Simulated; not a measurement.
Complexes of Nb with 1 d electrons: gap (eV) at several levels, gas phase, relaxed structures. Core potentials for Nb in the def2 sets, no spin–orbit coupling. HOMO and LUMO are taken over both spins. Names give formal oxidation states. The structures are stationary points that may keep the symmetry of their start.

```json
{"species": "Nb(OEt)4 (C8H20NbO4)", "state": "doublet", "geometry": "r2SCAN-D4/def2-SVP", "PBE-D4/def2-SVP": "1.29", "PBE-D4/def2-TZVP": "1.29", "r2SCAN-D4/def2-TZVP": "1.99", "PBE0-D4/def2-SVP": "3.67"}
{"species": "NbCp2(NCO)2 (C12H10N2NbO2)", "state": "doublet", "geometry": "PBE-D4/def2-SVP", "PBE-D4/def2-SVP": "0.70", "PBE-D4/def2-TZVP": "0.71", "r2SCAN-D4/def2-TZVP": "1.16", "PBE0-D4/def2-SVP": "2.77"}
{"species": "Nb(NHMe)4 (C4H16N4Nb)", "state": "doublet", "geometry": "r2SCAN-D4/def2-SVP", "PBE-D4/def2-SVP": "1.37", "PBE-D4/def2-TZVP": "1.35", "r2SCAN-D4/def2-TZVP": "2.06", "PBE0-D4/def2-SVP": "3.97"}
{"species": "Nb(C5H4Me)2H2 (C12H16Nb)", "state": "doublet", "geometry": "PBE-D4/def2-SVP", "PBE-D4/def2-SVP": "1.09", "PBE-D4/def2-TZVP": "1.08", "r2SCAN-D4/def2-TZVP": "1.60", "PBE0-D4/def2-SVP": "3.28"}
{"species": "NbCl4", "state": "doublet", "geometry": "r2SCAN-D4/def2-SVP", "PBE-D4/def2-SVP": "0.30", "PBE-D4/def2-TZVP": "0.30", "r2SCAN-D4/def2-TZVP": "0.68", "PBE0-D4/def2-SVP": "2.68"}
{"species": "NbH4", "state": "doublet", "geometry": "r2SCAN-D4/def2-TZVP", "PBE-D4/def2-SVP": "0.21", "PBE-D4/def2-TZVP": "0.22", "r2SCAN-D4/def2-TZVP": "0.81", "PBE0-D4/def2-SVP": "2.93"}
{"species": "NbF4", "state": "doublet", "geometry": "PBE0-D4/def2-SVP", "PBE-D4/def2-SVP": "1.35", "PBE-D4/def2-TZVP": "1.38", "r2SCAN-D4/def2-TZVP": "1.87", "PBE0-D4/def2-SVP": "3.98"}
```

Estimate the column for PBE0-D4/def2-TZVP.

Nb(OEt)4 (C8H20NbO4) 3.65; NbCp2(NCO)2 (C12H10N2NbO2) 2.79; Nb(NHMe)4 (C4H16N4Nb) 3.92; Nb(C5H4Me)2H2 (C12H16Nb) 3.26; NbCl4 2.63; NbH4 2.94; NbF4 4.01.

Over the 7 species that have every level, the mean is 0.90 at PBE-D4/def2-SVP, 0.90 at PBE-D4/def2-TZVP, 1.45 at r2SCAN-D4/def2-TZVP, 3.33 at PBE0-D4/def2-SVP, 3.31 at PBE0-D4/def2-TZVP. Orbital gaps grow with the share of exact exchange and aren't one observable across functionals.

Timing: 65 timed runs behind this (inputs of 5 to 33 atoms) took 0.25 s to 2.9 min of wall time each (median 6.5 s), on 2 to 4 threads of various AMD EPYC, Arm Neoverse and Intel Xeon processors, plus one NVIDIA H100 GPU for 30 of the runs. Of these: r2SCAN-D4/def2-TZVP relaxation (5 atoms), 3.2 s on 4 threads; r2SCAN-D4/def2-SVP relaxation (3 runs, 5 to 33 atoms), 13 s to 2.9 min each on 2 to 4 threads, plus one NVIDIA H100 GPU for one of the runs. The times give a sense of scale, and aren't a controlled comparison. The hosts and some GPUs were shared, and the program was a development build.
